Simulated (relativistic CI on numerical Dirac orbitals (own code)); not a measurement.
## What each ingredient does to the levels of Md²⁵⁺

Base calculation: Dirac-Coulomb-Breit CI, KLI orbitals optimised for each configuration, model QED, unscaled Slater integrals.

Configurations in the expansion (outside the closed core [Kr] 4d10): 4f14.5s2.5p6.5d8, 4f14.5s2.5p6.5d7.5f, 4f14.5s2.5p5.5d9, 4f14.5s2.5p6.5d7.6s, 4f14.5s2.5p6.5d7.5g, 4f14.5s.5p6.5d9, 4f14.5s2.5p5.5d8.5f, 4f14.5s2.5p6.5d7.6p, 4f14.5s2.5p6.5d6.5f.6s, 4f14.5s2.5p6.5d6.6s.6p, 4f14.5s2.5p5.5d8.5g, 4f14.5s.5p6.5d8.5f, 4f14.5s2.5p6.5d7.6d, 4f14.5s2.5p5.5d8.6s, 4f14.5s2.5p6.5d7.6f, 4f14.5s2.5p6.5d7.7p, 4f14.5s2.5p5.5d8.6d, 4f13.5s2.5p6.5d9, 4f14.5p6.5d9.5f, 4f14.5s2.5p6.5d6.6s2, 4f14.5s2.5p6.5d5.5f.6s2, 4f14.5s2.5p6.5d5.5g.6s2, 4f14.5s2.5p5.5d6.5f.6s2, 4f14.5p6.5d10, 4f14.5p5.5d10.5f, 4f14.5p6.5d9.6s, 4f14.5p5.5d10.6s, 4f14.5p5.5d9.5f.6s. Double excitations out of closed p, d and f shells are left out; levels of such configurations are missing from the list, as are those of other unlisted configurations, and high levels can miss mixing partners. These lack a partner that the ground configuration has and come out too high: 4f14.5s2.5p5.5d8.5g, 4f14.5s2.5p5.5d8.6d.

Variants: (1) non-relativistic limit; (2) only the first 3 configurations. Shifts of the energy above 4f14.5s2.5p6.5d8 3F_4, in cm⁻¹, for the lowest level and the first level of each name with at least 55 % of one term (blank where a level changes its place among those of its configuration and J or its character, or is not in the variant):

```json
{"Level": "4f14.5s2.5p6.5d8 3F_4", "Base": "0", "Δ(1)": "0", "Δ(2)": "0"}
{"Level": "4f14.5s2.5p6.5d8 3F_3", "Base": "145831", "Δ(1)": "-145831", "Δ(2)": "-1754"}
{"Level": "4f14.5s2.5p6.5d8 3P_1", "Base": "174185", "Δ(1)": "-145841", "Δ(2)": "+46"}
{"Level": "4f14.5s2.5p6.5d8 1G_4", "Base": "177889", "Δ(1)": "-139447", "Δ(2)": "+664"}
{"Level": "4f14.5s2.5p6.5d8 3F_2", "Base": "308163", "Δ(1)": "", "Δ(2)": "-2957"}
{"Level": "4f14.5s2.5p5.5d9 3F°_4", "Base": "1188435", "Δ(1)": "-193851", "Δ(2)": "-10609"}
{"Level": "4f14.5s2.5p6.5d7.5f 5I°_8", "Base": "1264923", "Δ(1)": "-36519", "Δ(2)": "-14938"}
{"Level": "4f14.5s2.5p6.5d7.6s 5F_5", "Base": "1272406", "Δ(1)": "", "Δ(2)": ""}
{"Level": "4f14.5s2.5p5.5d9 3P°_0", "Base": "1351225", "Δ(1)": "-327686", "Δ(2)": "-11540"}
```

At this charge energies of transitions that change n are usually good to better than 1 %, and those within a shell (Δn = 0) to a few per cent. Terms inside the open d or f shell come out 10 to 20 % too wide with unscaled integrals.

Ionisation energy from the two ground configurations alone: base 723.583 eV. The NIST ASD value (theoretical) is 723 eV.

LS names give the leading component of a level, which can be under half, so a name can repeat, a term be missing and a line seem to break the LS rules.

Time and hardware: 3 timed runs behind this needed 0.62 to 12 s of wall time each, on one thread of Intel Xeon Platinum 8259CL (Skylake/Cascade Lake). The hosts were shared with other jobs.
